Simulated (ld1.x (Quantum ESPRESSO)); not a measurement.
**PBE ultrasoft dataset for Am (Z = 95), scalar-relativistic all-electron reference.**

```
Element                 : americium
Generator               : ld1.x (Quantum ESPRESSO) 7.5
Type                    : ultrasoft
Functional              : PBE
Relativity              : scalar-relativistic
Frozen core             : [Xe] 4f14 5d10
Valence charge          : 17
Reference configuration : 5f6 6s2 6p6 6d1 7s2 7p0
Partial waves           : 6s (bound): rcut 1.85, rcutus 2.50 bohr; 7s (bound): rcut 1.85, rcutus 2.50 bohr; 6p (bound): rcut 2.60, rcutus 3.15 bohr; 7p (bound, empty): rcut 2.60, rcutus 3.15 bohr; 6d (bound): rcut 2.35, rcutus 2.70 bohr; 6d channel at 0.35 Ry: rcut 2.35, rcutus 2.70 bohr; 5f (bound): rcut 1.25, rcutus 1.35 bohr; 5f channel at 1.4 Ry: rcut 1.25, rcutus 1.35 bohr
Local potential         : all-electron potential smoothed inside 1.85 bohr (lloc = -1)
Core correction         : none
Augmentation charge     : built from norm-conserving waves at rcut, not smoothed further
```

All-electron outer shells of the reference configuration (PBE, scalar-relativistic, ld1.x):

```json
{"shell": "5p", "level (eV)": "-237.46", "outermost node (bohr)": "0.39", "outermost maximum (bohr)": "0.67"}
{"shell": "5d", "level (eV)": "-115.66", "outermost node (bohr)": "0.41", "outermost maximum (bohr)": "0.75"}
{"shell": "6s", "level (eV)": "-54.03", "outermost node (bohr)": "0.73", "outermost maximum (bohr)": "1.26"}
{"shell": "6p", "level (eV)": "-25.33", "outermost node (bohr)": "0.83", "outermost maximum (bohr)": "1.50"}
{"shell": "5f", "level (eV)": "-5.99", "outermost node (bohr)": "0.41", "outermost maximum (bohr)": "0.95"}
{"shell": "7s", "level (eV)": "-4.45", "outermost node (bohr)": "1.64", "outermost maximum (bohr)": "3.31"}
{"shell": "6d", "level (eV)": "-2.10", "outermost node (bohr)": "1.00", "outermost maximum (bohr)": "2.27"}
{"shell": "7p", "level (eV)": "-1.12", "outermost node (bohr)": "2.09", "outermost maximum (bohr)": "4.81"}
```

What the tests gave:

* Configuration tests: test run stopped at test 1 of 7 (negative rho)
* Lowest eigenvalue of the overlap operator: -0.43 (p channel); it is negative, so in a basis up to 400 Ry S is not positive definite and the file is unfit for use

The ghost test of this file was not conclusive. Its overlap operator is not positive definite in a basis up to 400 Ry (lowest eigenvalue s -0.02, p -0.43), so the file is unfit for use: the generalised eigenproblem breaks down once the basis is large enough, and its test numbers describe a broken file. The potential misses its own reference levels by up to 0.5 eV.

Generation and tests took about 3.6 s on one core of a shared server CPU.
